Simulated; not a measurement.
Reactions of C2H6CdO (`C[O][Cd][CH3]`).

Gas-phase electronic energies from the program, PBE0-D4/def2-TZVP geometries. CCSD(T)/CBS is the MP2 limit (def2-TZVPP, def2-QZVPP) plus CCSD(T) − MP2 in def2-TZVPP, frozen cores. This one scheme is used for every species, atoms too. For atomizations the MP2-based limit and the directly extrapolated one differ by several kJ/mol either way, and by 10 to 25 for some Ge, Se and Sn compounds, so smaller differences from it don't rank the levels. Functionals use def2-TZVPP. No spin–orbit coupling; open shells (•) take unrestricted orbitals. Spin–orbit coupling would lower the free atoms: a little for C, O. def2 core potentials past Kr. Bonds to Br, Cd, Mo, Sn are less sure, by a few kJ/mol each and by 10 to 20 or more in all where they break to atoms, as the def2 sets lack core-valence functions. Scalar relativity is left out up to krypton. One conformer a species, not always the lowest.

```
                                                                                           reaction  PBE-D4 (eV)  CCSD(T)/CBS(def2) (eV)
                                                       `C[O][Cd][CH3]` + H₂O → `C[O][Cd][OH]` + CH₄        -0.18                   -0.16
                                                    `C[O][Cd][CH3]` + HBr → `[CH3][Cd][Br]` + CH₃OH        -1.44                   -1.57
                                    `C[O][Cd][CH3]` + `Cl[SiH]1PS1` → `C[O][Cd][Cl]` + `C[SiH]1PS1`        -0.34                   -0.44
                      `C[O][Cd][CH3]` + `C[CH](C)[Sn][NH2]` → `[CH3][Cd][CH](C)C` + `C[O][Sn][NH2]`        -0.54                   -0.54
                   `C[O][Cd][CH3]` + `N[Si](O)([SiH3])Cl` → `CO[Si](N)([SiH3])Cl` + `[CH3][Cd][OH]`        -0.14                   -0.19
                                                       `C[O][Cd][CH3]` + HCl → `C[O][Cd][Cl]` + CH₄        -1.29                   -1.39
                                                     `C[O][Cd][CH3]` → 2 C• + Cd (atom) + 6 H• + O•        34.99                   34.38
`C[O][Cd][CH3]` + `[OH][Mo]([F])([F])(=[S])[Cl]` → `[CH3][Cd][F]` + `C[O][Mo]([OH])([F])(=[S])[Cl]`        -0.61                   -0.73
                                                      `C[O][Cd][CH3]` + NH₃ → `C[O][Cd][NH2]` + CH₄        -0.04                   -0.04
                                     `C[O][Cd][CH3]` + `CC(C)(C)O` → `[CH3][Cd][O]C(C)(C)C` + CH₃OH        -0.08                   -0.11
```

Largest T1 diagnostic: 0.025, for `C[O][Mo]([OH])([F])(=[S])[Cl]`.

Wall-clock times of runs on species here (2 to 19 atoms): PBE0-D4/def2-TZVPP single point (24 runs), 0.2 to 10 s each on 2 to 4 threads, plus one NVIDIA H100 GPU for 4 of the runs; CCSD(T)/def2-QZVPP single point (6 runs), 0.95 to 87 s each on 2 threads; PBE0-D4/def2-TZVP relaxation (24 runs), 0.65 s to 4.5 min each on 2 to 4 threads, plus one NVIDIA H100 GPU for 4 of the runs; PBE0-D4/def2-TZVP vibrational analysis (21 runs), 0.8 s to 5.3 min each on 2 to 4 threads, plus one NVIDIA H100 GPU for 2 of the runs. They ran on various AMD EPYC and Arm Neoverse processors (where recorded). Some hosts and some GPUs were shared, and the program was a development build.
